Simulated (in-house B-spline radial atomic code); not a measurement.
## Ionising Bk20+ with different functionals

Computed with a radial B-spline atomic code at the basis-set limit: scalar-relativistic (spin-free X2C) Hamiltonian, Fermi nucleus of rms radius 5.81532 fm, spin-polarised at highest spin, spherical fractional occupations for the functionals. The ionisation energy is the difference of two self-consistent energies, [Xe] 4f14 5d9 → [Xe] 4f14 5d8, without Breit or QED terms; ε is the level of the shell that loses the electron (its least bound occupied spin orbital). There is no spin-orbit coupling in this Hamiltonian.

Hybrids are left out here: with spherical fractional occupations of an open shell their exact exchange keeps a self-interaction that integer-occupation calculations don't have.

```csv
method,rung,ΔSCF (eV),-ε(5d) (eV)
LDA PW92,LDA,533.56,518.55
BP86,GGA,533.44,518.47
OLYP,GGA,?,?
M06-L,meta-GGA,?,?
```

Task: What does OLYP give?

Result: ΔSCF 534.62 eV, and -ε(5d) = 519.69 eV.

Task: What does M06-L give?

Result: ΔSCF 534.34 eV, and -ε(5d) = 519.80 eV.

Task: How do they compare with the NIST value?

Result: NIST lists 526 eV ± 4 (tabulated theory, ground level to ground level). Errors run from +7.44 to +8.62 eV. The correlated functionals all miss on the same side by more than they spread, so the cause is common to them (spin-orbit coupling, Breit-QED terms, multiplet and fine-structure energies, or a listed next ion that isn't the cheapest removal here) and closeness doesn't rank the functionals.

Run times: 4 timed runs behind this took 0.23 to 1.8 s of wall time each, on one thread (processor not recorded).
